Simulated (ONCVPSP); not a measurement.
**Pseudopotential generation for hafnium (Hf): ONCV, PBE, scalar-relativistic.**

```json
{
  "Element": "Hf (Z = 72)",
  "Generator": "ONCVPSP 4.0.1",
  "Type": "optimised norm-conserving Vanderbilt (ONCV)",
  "Functional": "PBE",
  "Relativity": "scalar-relativistic",
  "Frozen core": "[Kr] 4d10",
  "Valence charge": "26",
  "Reference configuration": "4f14 5s2 5p6 5d2 6s2",
  "Partial waves": "5s+6s: rc 2.15 bohr, ncon 4, nbas 7, qcut 4.5 1/bohr, 2 projectors; 5p: rc 1.70 bohr, ncon 4, nbas 9, qcut 9 1/bohr, 1 projector; 5d: rc 3.20 bohr, ncon 4, nbas 8, qcut 5.6 1/bohr, 2 projectors, debl 3.5 Ha; 4f: rc 0.85 bohr, ncon 4, nbas 9, qcut 22.5 1/bohr, 2 projectors, debl 0.6 Ha",
  "Local potential": "polynomial inside 0.70 bohr (lpopt 5, dvloc0 0 Ha)",
  "Core correction": "Teter function fitted to the true core (icmod 2), fcfact 0.65"
}
```

In the f channel the program set the typed energies aside and used -0.619, 0.250 Ha.

All-electron outer shells of the reference configuration (PBE, scalar-relativistic, ld1.x):

| shell | level (eV) | outermost node (bohr) | outermost maximum (bohr) |
| --- | --- | --- | --- |
| 4d | -206.67 | 0.23 | 0.47 |
| 5s | -67.02 | 0.55 | 1.01 |
| 5p | -35.57 | 0.60 | 1.16 |
| 4f | -16.83 | – | 0.45 |
| 6s | -5.11 | 1.37 | 2.89 |
| 5d | -2.69 | 0.67 | 1.69 |

Does the generator finish with these settings?

Yes, a potential is produced and its reference levels are reproduced.

Estimate the cutoffs (Ha) at which the residual kinetic energy of the hardest occupied pseudo-wave falls to 1 and 0.1 mHa per electron.

199 Ha and 218 Ha.

What does a ghost test show?

Ghosts flagged at negative energy: s at -413.3 eV, p at -229.0 eV; GHOST(+) flagged for d at 41.9 eV. A true bound ghost makes a file unfit for plane-wave use.

Which valence shell sets the plane-wave cutoff?

4f: 199 Ha for 1 mHa per electron, against 25 Ha for 5p.

Its largest configuration-test error is -18 meV (4f14 5s2 5p6 5d2 6s0). 2 of 4 tests not solved or not reliable.

Run time: the ONCVPSP run behind this took 7.5 s (wall time) on one thread (processor not recorded).
